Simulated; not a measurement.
Wavefunction ladder for `BB(C)F`

```xyz
9

B    -0.227   -1.103   -1.167
B     0.144    0.362   -0.432
C     0.097    0.595    1.116
F     0.492    1.414   -1.187
H     0.607   -1.942   -1.361
H    -1.349   -1.398   -1.469
H    -0.069   -0.304    1.712
H    -0.716    1.298    1.336
H     1.021    1.077    1.453
```

The species carries charge 0 and has multiplicity 1. Geometry: relaxed with PBE0-D4/def2-TZVP. Frozen core, restricted reference, the Gaussian-basis code of the program. CBS rows extrapolate triple and quadruple zeta; past MP2 they add the triple-zeta difference.

```json
{"basis": "def2-SVP", "HF (Eh)": "-189.46818", "MP2 corr.": "?", "CCSD corr.": "-0.53216", "(T)": "-0.01199", "CCSD(T) total": "?"}
{"basis": "def2-TZVPP", "HF (Eh)": "?", "MP2 corr.": "-0.61821", "CCSD corr.": "?", "(T)": "-0.02121", "CCSD(T) total": "?"}
{"basis": "def2-QZVPP", "HF (Eh)": "-189.70127", "MP2 corr.": "?", "CCSD corr.": "–", "(T)": "–", "CCSD(T) total": "–"}
{"basis": "CBS(def2)", "HF (Eh)": "-189.70247", "MP2 corr.": "-0.70182", "CCSD corr.": "-0.74039", "(T)": "as TZ", "CCSD(T) total": "-190.46407"}
```

(1) Fill in the withheld values. (An estimate is asked.)

## Answers

(1) Computed: def2-SVP MP2 corr.: -0.48761; def2-SVP CCSD(T) total: -190.01233; def2-TZVPP HF (Eh): -189.69256; def2-TZVPP CCSD corr.: -0.65678; def2-TZVPP CCSD(T) total: -190.37055; def2-QZVPP MP2 corr.: -0.66624.

Wall-clock times of runs on this molecule (9 atoms): PBE0-D4/def2-SVP single point, 0.65 s; PBE0-D4/def2-TZVPP single point, 2 s; PBE0-D4/def2-QZVPP single point, 4.5 s; MP2/def2-QZVPP single point, 14 s; CCSD(T)/def2-TZVPP single point, 40 s; PBE0-D4/def2-TZVP vibrational analysis, 75 s. They ran on 2 threads of AMD EPYC 7B13. The hosts were shared, and the program was a development build.
